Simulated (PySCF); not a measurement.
PySCF 2.14 output of a UHF calculation on a single atom or ion in cc-pVDZ-X2C (9s8p6d4f1g, 100 functions), with scalar relativity by spin-free X2C-1e:

```
SCF conv_tol = 1e-09
number electrons alpha = 51  beta = 47
cycle= 1 E= -33818.3220814178  delta_E= -0.00641  |g|= 0.0232  |ddm|= 0.0394
cycle= 2 E= -33818.3221583546  delta_E= -7.69e-05  |g|= 0.00374  |ddm|= 0.00743
cycle= 3 E= -33818.3221640585  delta_E= -5.7e-06  |g|= 0.00247  |ddm|= 0.00563
cycle= 4 E= -33818.3221653204  delta_E= -1.26e-06  |g|= 0.000724  |ddm|= 0.00196
cycle= 5 E= -33818.3221658281  delta_E= -5.08e-07  |g|= 5.45e-05  |ddm|= 0.00296
cycle= 6 E= -33818.3221658338  delta_E= -5.68e-09  |g|= 1.72e-05  |ddm|= 0.000367
cycle= 7 E= -33818.3221658346  delta_E= -8.29e-10  |g|= 6e-06  |ddm|= 0.000128
converged SCF energy = -33818.3221658346  <S^2> = 6.0030782  2S+1 = 5.0012311
```

The run itself started from symmetry-adapted Hartree-Fock orbitals and held the occupation by maximum overlap, so the iterations belong to that start.

Task: Which element, charge and spin multiplicity is this?

Result: Es⁺ (einsteinium, charge +1), multiplicity 5; the state was [Rn] 5f11 7s1, one real determinant.

⟨L²⟩ = 34.03 against 42 for a pure I term, so this real determinant mixes terms. Spin-orbit coupling, absent here, splits the open shell strongly.

Timing: the PySCF run behind this took 24 s on one thread of Arm Neoverse V1. The host was shared with other jobs. Work shared with other runs, such as the integrals, isn't counted.
